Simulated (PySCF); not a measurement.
Results of a calculation; reference values are marked as such.
## C2H7Cl2GeSi

C2H7Cl2GeSi is a small molecule (built as: Ge site whose three back bonds go to CH2SiH3, Cl, Cl; end group CH2), neutral, doublet. The structure, one conformer, was relaxed in the gas phase by PBE0-D3(BJ)/def2-SVP. No frequency run checks that it is a minimum.

SMILES: [CH2][Ge]([Cl])([Cl])[CH2][SiH3]

```csv
atom,x (Å),y (Å),z (Å)
Ge1,-1.064,0.004,-0.159
C2,0.860,-0.166,-0.279
Si3,1.830,0.375,1.251
Cl4,-1.514,2.084,0.236
Cl5,-1.738,-1.148,1.541
C6,-2.086,-0.541,-1.674
H7,1.182,0.428,-1.150
H8,1.076,-1.225,-0.498
H9,3.289,0.185,0.989
H10,1.569,1.814,1.541
H11,1.434,-0.451,2.428
H12,-2.631,-1.490,-1.676
H13,-2.199,0.110,-2.546
```

EPR values by unrestricted B3LYP, IGLO-III on C Cl Si, def2-TZVP-core on Ge, pcH-1 on H (-core: s and p functions uncontracted, three tight s functions added).

Q: Predict g and the largest hyperfine couplings. Where does the spin sit?

A: g = 1.9987, 2.0023, 2.0038. The spin sits on C6 (107 %, bonded to 1 Ge + 2 H) by Mulliken populations.
| atom | isotope | isotropic (MHz) | dipolar, principal values (MHz) |
| --- | --- | --- | --- |
| C6 | 13C | 85.9 | -77.1, -75.6, 152.6 |
| H12 | 1H | -60.2 | -37.0, -1.2, 38.2 |
| H13 | 1H | -59.6 | -37.0, -1.3, 38.3 |
| Ge1 | 73Ge | 19.5 | -1.3, -0.3, 1.6 |
| C2 | 13C | 10.7 | -2.0, -2.0, 4.0 |
| Cl4 | 35Cl | 5.8 | -4.4, -4.3, 8.7 |

Q: How do the isotropic couplings move with BHandHLYP?

A: C6 85.9 to 109.3 MHz, H12 -60.2 to -70.1 MHz, H13 -59.6 to -69.2 MHz, Ge1 19.5 to 25.4 MHz.

Hyperfine couplings lack scalar relativity, which matters from Cu on.

The 2 runs behind this took 9.6 min in all, one thread each of Intel Xeon Platinum 8259CL on a shared host, launched as `OMP_NUM_THREADS=1 python cluster_run.py task.json out`.
